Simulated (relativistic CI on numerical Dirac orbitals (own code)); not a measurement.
## Cn LXXXVII: q coefficients and field-shift factors

Computed by Dirac-Coulomb-Breit CI, orbitals from a KLI potential per configuration, derivatives by finite differences, unscaled Slater integrals, QED left out (own radial code, finite nucleus).

Configuration list (outside the closed core [Ne]): 3s2 3p6 3d8, 3s2 3p5 3d9, 3s2 3p4 3d10, 3s 3p6 3d9, 3p6 3d10, 3s2 3p6 3d7 4s, 3s 3p5 3d10, 3s2 3p6 3d7 4p. Levels of other configurations are missing.

With x = (α/α₀)² − 1 an excitation energy changes as ω = ω₀ + qx; K = 2q/ω₀ is the relative enhancement. Terms are leading LS components, so labels can repeat. The field-shift factor is F = δν/δ⟨r²⟩ for the transition from the lowest level.

Lowest level 3s2 3p6 3d8 3F_4.

```csv
Level,ω₀ (cm⁻¹),q (cm⁻¹),K,F (GHz/fm²)
3s2 3p6 3d8 1D_2,134502,24330,0.362,5.39
3s2 3p6 3d8 1S_0,439590,64730,0.294,31.5
3s2 3p6 3d8 3F_3,3841096,4.066e+06,2.12,1110
3s2 3p6 3d8 3P_2,3978237,4.076e+06,2.05,1110
3s2 3p6 3d8 1G_4,4022773,4.041e+06,2.01,1110
3s2 3p6 3d8 3P_1,4067696,4.108e+06,2.02,1120
3s2 3p6 3d8 3F_2,7781676,8.14e+06,2.09,2210
3s2 3p6 3d8 3P_0,8133150,8.188e+06,2.01,2240
3s2 3p5 3d9 3F°_4,9056643,4.64e+06,1.02,2090
3s2 3p5 3d9 1D°_2,9204486,4.668e+06,1.01,2100
3s2 3p5 3d9 3D°_3,9426390,4.683e+06,0.994,2120
3s2 3p5 3d9 1P°_1,9585961,4.713e+06,0.983,2060
3s2 3p5 3d9 3D°_2,13105765,8.722e+06,1.33,3210
```

At this charge energies of transitions that change n are usually good to better than 1 %, and those within a shell (Δn = 0) to a few per cent.
